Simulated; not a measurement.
Born–Oppenheimer molecular dynamics of Cl$_{4}$H$_{2}$Si (7 atoms, charge 0, multiplicity 1). It starts at the highest image of a converged band, a first-order saddle point between two minima.

Theory: RKS PBE-D4/def2-SVP.

| Item | Value |
| --- | --- |
| ensemble | NVE (velocity Verlet) |
| time step | 0.5 fs |
| steps asked | 200 |
| starting velocities drawn for | 100 K |
| seed | 3549 |

Frames 2.5 fs apart, positions in Å, forces in eV/Å.

Velocities at 55.0 fs (Å/ps):

```
Si 5.15 -0.90 -1.64
H 7.66 3.29 -19.38
Cl 12.45 0.30 -5.25
Cl -0.18 -3.53 0.37
Cl 0.54 4.00 0.39
Cl -15.02 -0.06 5.71
H -73.49 -3.35 22.06
```

```xyz
7
Properties=species:S:1:pos:R:3:forces:R:3 time_fs=55.0 energy_less_start_eV=-1.174 T=1916
Si 0.007 -0.017 -0.090 -0.66 0.11 -0.21
H -0.208 -0.012 1.367 0.13 -0.03 0.06
Cl 2.028 0.055 -0.269 0.73 -0.14 -0.43
Cl -0.812 1.681 -0.999 0.21 -0.38 0.18
Cl -0.901 -1.687 -0.977 0.52 0.40 0.14
Cl -2.702 -0.029 1.285 -0.97 0.07 0.04
H -2.828 -0.195 2.560 0.03 -0.03 0.20
7
Properties=species:S:1:pos:R:3:forces:R:3 time_fs=57.5 energy_less_start_eV=-1.186 T=1935
Si 0.020 -0.019 -0.095 -0.21 0.18 -0.91
H -0.187 -0.005 1.328 -0.05 -0.04 0.79
Cl 2.060 0.056 -0.282 0.31 -0.16 -0.38
Cl -0.812 1.672 -0.998 0.22 -0.33 0.16
Cl -0.899 -1.677 -0.976 0.49 0.30 0.12
Cl -2.740 -0.029 1.300 -1.04 -0.11 1.38
H -3.009 -0.202 2.606 0.28 0.15 -1.17
7
Properties=species:S:1:pos:R:3:forces:R:3 time_fs=60.0 energy_less_start_eV=-1.235 T=2011
Si 0.031 -0.021 -0.102 0.12 0.26 -0.68
H -0.169 0.000 1.333 -0.07 -0.05 0.61
Cl 2.092 0.056 -0.296 -0.09 -0.17 -0.33
Cl -0.812 1.662 -0.997 0.21 -0.26 0.14
Cl -0.896 -1.666 -0.975 0.45 0.18 0.08
Cl -2.781 -0.030 1.316 -0.99 -0.11 1.27
H -3.174 -0.201 2.588 0.38 0.15 -1.09
7
Properties=species:S:1:pos:R:3:forces:R:3 time_fs=62.5 energy_less_start_eV=-1.293 T=2101
Si 0.043 -0.022 -0.109 0.35 0.32 0.21
H -0.154 0.001 1.370 0.01 -0.07 -0.21
Cl 2.124 0.056 -0.311 -0.45 -0.18 -0.29
Cl -0.811 1.652 -0.995 0.20 -0.16 0.10
Cl -0.893 -1.655 -0.973 0.40 0.05 0.04
Cl -2.822 -0.030 1.335 -0.42 0.07 -0.16
H -3.318 -0.192 2.513 -0.09 -0.04 0.31
7
Properties=species:S:1:pos:R:3:forces:R:3 time_fs=65.0 energy_less_start_eV=-1.271 T=2067
Si 0.056 -0.022 -0.117 0.58 0.36 0.78
H -0.139 -0.001 1.397 0.05 -0.07 -0.72
Cl 2.155 0.056 -0.326 -0.75 -0.18 -0.25
Cl -0.811 1.641 -0.993 0.19 -0.06 0.07
Cl -0.889 -1.644 -0.972 0.35 -0.09 -0.01
Cl -2.865 -0.030 1.354 0.12 0.17 -0.90
H -3.469 -0.184 2.453 -0.53 -0.14 1.03
7
Properties=species:S:1:pos:R:3:forces:R:3 time_fs=67.5 energy_less_start_eV=-1.294 T=2102
Si 0.070 -0.022 -0.122 0.81 0.36 0.71
H -0.121 -0.007 1.384 0.02 -0.05 -0.58
Cl 2.186 0.055 -0.342 -1.00 -0.18 -0.20
Cl -0.810 1.631 -0.991 0.17 0.06 0.04
Cl -0.884 -1.633 -0.970 0.30 -0.21 -0.06
Cl -2.907 -0.031 1.371 -0.51 -0.01 0.35
H -3.644 -0.185 2.443 0.21 0.04 -0.25
7
Properties=species:S:1:pos:R:3:forces:R:3 time_fs=70.0 energy_less_start_eV=-1.262 T=2053
Si 0.086 -0.021 -0.127 1.03 0.33 0.05
H -0.102 -0.016 1.339 -0.07 -0.03 0.13
Cl 2.214 0.054 -0.358 -1.19 -0.17 -0.16
Cl -0.808 1.621 -0.989 0.17 0.17 0.00
Cl -0.879 -1.622 -0.969 0.28 -0.32 -0.10
Cl -2.951 -0.031 1.389 -1.10 -0.13 1.09
H -3.807 -0.183 2.421 0.88 0.15 -1.02
7
Properties=species:S:1:pos:R:3:forces:R:3 time_fs=72.5 energy_less_start_eV=-1.263 T=2054
Si 0.104 -0.019 -0.131 1.18 0.27 -0.57
H -0.088 -0.027 1.302 -0.13 -0.01 0.79
Cl 2.240 0.053 -0.374 -1.33 -0.16 -0.12
Cl -0.806 1.610 -0.988 0.17 0.28 -0.02
Cl -0.873 -1.612 -0.968 0.27 -0.40 -0.13
Cl -2.996 -0.031 1.409 -0.71 -0.06 0.57
H -3.923 -0.173 2.345 0.56 0.08 -0.52
7
Properties=species:S:1:pos:R:3:forces:R:3 time_fs=75.0 energy_less_start_eV=-1.258 T=2047
Si 0.125 -0.017 -0.136 1.13 0.20 -0.30
H -0.080 -0.038 1.307 -0.06 0.02 0.55
Cl 2.264 0.052 -0.390 -1.41 -0.15 -0.09
Cl -0.804 1.601 -0.986 0.17 0.38 -0.05
Cl -0.867 -1.602 -0.967 0.27 -0.46 -0.15
Cl -3.042 -0.031 1.429 0.56 0.11 -0.56
H -4.010 -0.159 2.240 -0.67 -0.09 0.60
7
Properties=species:S:1:pos:R:3:forces:R:3 time_fs=77.5 energy_less_start_eV=-1.255 T=2042
Si 0.148 -0.014 -0.142 0.93 0.10 0.50
H -0.076 -0.048 1.343 0.10 0.06 -0.23
Cl 2.286 0.050 -0.407 -1.44 -0.13 -0.07
Cl -0.802 1.592 -0.984 0.19 0.46 -0.06
Cl -0.861 -1.593 -0.966 0.29 -0.50 -0.16
Cl -3.087 -0.032 1.449 0.59 0.09 -0.46
H -4.131 -0.150 2.166 -0.67 -0.08 0.49
7
Properties=species:S:1:pos:R:3:forces:R:3 time_fs=80.0 energy_less_start_eV=-1.229 T=2001
Si 0.173 -0.011 -0.147 0.71 0.01 0.93
H -0.066 -0.054 1.367 0.21 0.09 -0.68
Cl 2.305 0.049 -0.424 -1.42 -0.12 -0.05
Cl -0.800 1.583 -0.982 0.21 0.52 -0.07
Cl -0.854 -1.586 -0.966 0.34 -0.51 -0.15
Cl -3.132 -0.032 1.468 -0.78 -0.06 0.41
H -4.284 -0.145 2.116 0.74 0.07 -0.39
7
Properties=species:S:1:pos:R:3:forces:R:3 time_fs=82.5 energy_less_start_eV=-1.207 T=1967
Si 0.199 -0.008 -0.150 0.50 -0.07 0.73
H -0.044 -0.056 1.353 0.22 0.09 -0.52
Cl 2.322 0.046 -0.440 -1.35 -0.10 -0.05
Cl -0.797 1.576 -0.980 0.25 0.55 -0.06
Cl -0.846 -1.579 -0.965 0.39 -0.48 -0.12
Cl -3.177 -0.032 1.488 -1.23 -0.10 0.54
H -4.399 -0.136 2.047 1.21 0.10 -0.54
```

Of the whole run (100 fs, mean temperature of the second half 1984 K): The conserved energy stayed within 0.072 meV per atom of its start (net change 0.0043 meV per atom), so the integration is sound. The system heated up, since it started high on the potential surface and ran downhill. A run of 0.1 ps of so small a system gives no equilibrium averages. The orbitals stay closed-shell, which can raise the energy where a bond breaks towards radicals; this wasn't checked here.

The run took 4.6 min on 2 threads of Intel(R) Xeon(R) Platinum 8488C (Sapphire Rapids), with other jobs on the host, peak memory 0.17 GiB.
